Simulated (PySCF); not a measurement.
Caution: the restricted solution is unstable towards spin-unrestricted or complex orbitals, so a lower solution exists.

# H3AlGeO (charge 0, multiplicity 1)

All values below come from B3LYP-D3(BJ)/def2-TZVP (PySCF). In this run the bonds changed from the drawn structure [OH][Ge][AlH2].

| Quantity | Value |
|---|---|
| HOMO | -5.27 eV |
| dipole moment | 2.68 D |
| LUMO | -3.03 eV |
| HOMO–LUMO gap | 2.24 eV |
| total energy | -2396.5774 Ha |
| cost | roughly 40 core-seconds |

Bonded distances (Å): O1–Ge2 1.944, O1–Al3 1.901, O1–H4 0.962, Ge2–Al3 2.531, Al3–H5 1.585, Al3–H6 1.585. Angles (°): Ge2–O1–Al3 82.3, Ge2–O1–H4 130.5, Al3–O1–H4 147.2, O1–Ge2–Al3 48.1, O1–Al3–Ge2 49.6, O1–Al3–H5 109.9, O1–Al3–H6 109.9, Ge2–Al3–H5 119.1, Ge2–Al3–H6 119.2, H5–Al3–H6 121.6.
